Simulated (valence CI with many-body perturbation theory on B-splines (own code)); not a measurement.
**Valence orbitals of Fr¹⁵⁺**

Computed by valence CI with perturbative core correlation (CI+MBPT): four valence electrons over a frozen Dirac-Fock core [Xe] 4f14, radial functions for each j: 7 s, 7 p, 8 d, 6 f, 4 g, 1 h, with the one-electron correlation potential Σ1 (screened to all orders), the two-electron term Σ2, the three-electron term Σ3, Breit, model QED; selected single and double excitations, second order for the rest, scaled by the run's own slope (own B-spline code, finite nucleus).

No measured levels were compared; by estimate terms of the open shell hold to 2 to 4 % of their energy, and close levels can change places. Excitations out of the core, of the other parity, are not computed and may begin above about 63.2 eV (a cautious bound); beyond it only levels of the ground parity were kept, without lifetimes.

These are the spectroscopic orbitals of the CI (the correlating ones are not listed), shaped by the core and the other valence electrons. h is the expectation value of the core's Dirac-Fock operator, without the valence repulsion; Σ1 is computed up to l = 3 at one energy for each symmetry, that of its lowest orbital but kept below the first core excitation, so for empty shells it is not the orbital's own correlation shift; Breit and QED include the response of the core.

| Orbital | h (hartree) | Σ1 (cm⁻¹) | Breit (cm⁻¹) | QED (cm⁻¹) | ⟨r⟩ (bohr) |
| --- | --- | --- | --- | --- | --- |
| 6s1/2 | -11.272 | -12905 | 1263 | 1182 | 1.373 |
| 7s1/2 | -7.1052 | -4615 | 629 | 580 | 2.188 |
| 8s1/2 | -4.9092 | -2305 | 352 | 328 | 3.188 |
| 6p1/2 | -10.394 | -11120 | 1909 | 56.5 | 1.451 |
| 7p1/2 | -6.6529 | -4344 | 981 | 29.8 | 2.297 |
| 8p1/2 | -4.6441 | -2249 | 560 | 17.5 | 3.332 |
| 6p3/2 | -9.8203 | -8650 | 910 | 130 | 1.544 |
| 7p3/2 | -6.361 | -3603 | 485 | 69.8 | 2.408 |
| 8p3/2 | -4.4737 | -1917 | 325 | 41.3 | 3.464 |
| 5d3/2 | -14.67 | -17139 | 1587 | -338 | 0.9056 |
| 6d3/2 | -8.4382 | -6262 | 634 | -90.5 | 1.702 |
| 7d3/2 | -5.6224 | -2987 | 338 | -46.0 | 2.644 |
| 5d5/2 | -14.409 | -16022 | 719 | -201 | 0.9256 |
| 6d5/2 | -8.329 | -6155 | 337 | -45.0 | 1.726 |
| 7d5/2 | -5.5641 | -2965 | 190 | -22.2 | 2.674 |
| 5f5/2 | -10.591 | -23468 | -98.9 | -191 | 1.128 |
| 6f5/2 | -6.6983 | -6866 | 5.1 | -75.3 | 2.032 |
| 5f7/2 | -10.543 | -21227 | -375 | -156 | 1.136 |
| 6f7/2 | -6.6726 | -6459 | -122 | -60.0 | 2.041 |
| 5g7/2 | -7.4802 |  | -149 | -41.0 | 1.515 |
| 5g9/2 | -7.4823 |  | -177 | -38.5 | 1.515 |

Among the shells of the start configuration 5d4, Σ1 is largest in size for 5d3/2, where it is 0.53 % of h.

Lowest root of each symmetry, sizes in configuration state functions:

| J | Parity | Roots | Reference | Variational | Second order | Change by selected CI (cm⁻¹) | Change by second order (cm⁻¹) |
| --- | --- | --- | --- | --- | --- | --- | --- |
| 0 | even | 8 | 38 | 11576 | 99630 | -9043 | -3 |
| 1 | even | 12 | 80 | 25659 | 284474 | -7602 | -6 |
| 2 | even | 19 | 122 | 32000 | 440420 | -7997 | -10 |
| 3 | even | 15 | 116 | 31999 | 501321 | -8528 | -15 |
| 4 | even | 14 | 107 | 31590 | 590072 | -8552 | -13 |
| 5 | even | 7 | 73 | 31070 | 408195 | -7837 | -13 |
| 6 | even | 4 | 48 | 23564 | 302503 | -7723 | -12 |
| 0 | odd | 11 | 44 | 17297 | 104199 | -7486 | -7 |
| 1 | odd | 25 | 124 | 31999 | 273959 | -7685 | -18 |
| 2 | odd | 37 | 171 | 31994 | 452201 | -6697 | -59 |
| 3 | odd | 37 | 176 | 31990 | 509271 | -5970 | -91 |
| 4 | odd | 35 | 151 | 31254 | 564341 | -5934 | -100 |
| 5 | odd | 26 | 109 | 32000 | 499677 | -5836 | -54 |
| 6 | odd | 19 | 64 | 31859 | 419787 | -5223 | -31 |
| 7 | odd | 10 | 31 | 29778 | 264594 | -5973 | -8 |
| 8 | odd | 5 | 12 | 17733 | 181375 | -6163 | -8 |
| 9 | odd | 1 | 2 | 7294 | 98184 | -7345 | -10 |

Timing: the calculation behind this took 5.4 min of wall time on one thread of Intel Xeon at 2.3 GHz. The host was shared, so the time is rough.
